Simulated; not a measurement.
Pa79+, 12 electrons, occupied as [Ne] 3s2.

Calculated with a radial shooting solver on a logarithmic mesh with Libxc functionals: Dirac Kohn-Sham, relativistic LDA (MacDonald-Vosko exchange, VWN5 correlation), spin-unpolarised, spherical densities, finite nucleus; Fermi nuclear charge, rms radius 5.6995 fm.

Energy parts (hartree):
| part | energy |
|---|---|
| total | -18512.2155 |
| kinetic | 23700.9813 |
| electron-nucleus | -43337.9895 |
| Hartree | 1252.6010 |
| exchange-correlation | -127.8083 |

Orbitals (lengths in bohr, moments of r in powers of bohr; <r^-3> diverges for s and p1/2; r(max) is where P^2 peaks; r(90%) holds 90 % of the orbital's charge):
orbital  occ.  eigenvalue (hartree)  <r^-3>    r(max)  r(90%)  small-component weight
1s1/2       2             -4396.794       -  0.008338  0.0258                1.23e-01
2s1/2       2             -1038.586       -   0.04930  0.0900                2.97e-02
2p1/2       2             -1016.463       -   0.03520  0.0779                2.97e-02
2p3/2       4             -881.3601   34750   0.04380  0.0905                2.55e-02
3s1/2       2             -425.9215       -    0.1329   0.204                1.19e-02
3p1/2       0             -418.1407       -    0.1222   0.194                1.18e-02
3p3/2       0             -380.6608   10540    0.1370   0.213                1.07e-02
4s1/2       0             -228.3226       -    0.2630   0.366                6.32e-03

The highest occupied level is 3s1/2 at -11589.9 eV. The electron density at the nucleus is 5.592e+06 e/bohr^3. Summed over all electrons, <r^2> = 0.07323 bohr^2, which gives a Langevin (diamagnetic) susceptibility term of -0.058 x 10^-6 cm^3/mol. For comparison, the ionisation energy in NIST's Atomic Spectra Database is 11660 eV (theoretical). In exact Kohn-Sham theory the highest level is minus the ionisation energy, but local and semilocal functionals leave it too shallow, through self-interaction and a potential that decays too fast; potentials with the right tail come closer. The density falls to 0.001 e/bohr^3 at r = 0.42 bohr.

The run behind this took 0.04 s (wall time) on one thread (processor not recorded).
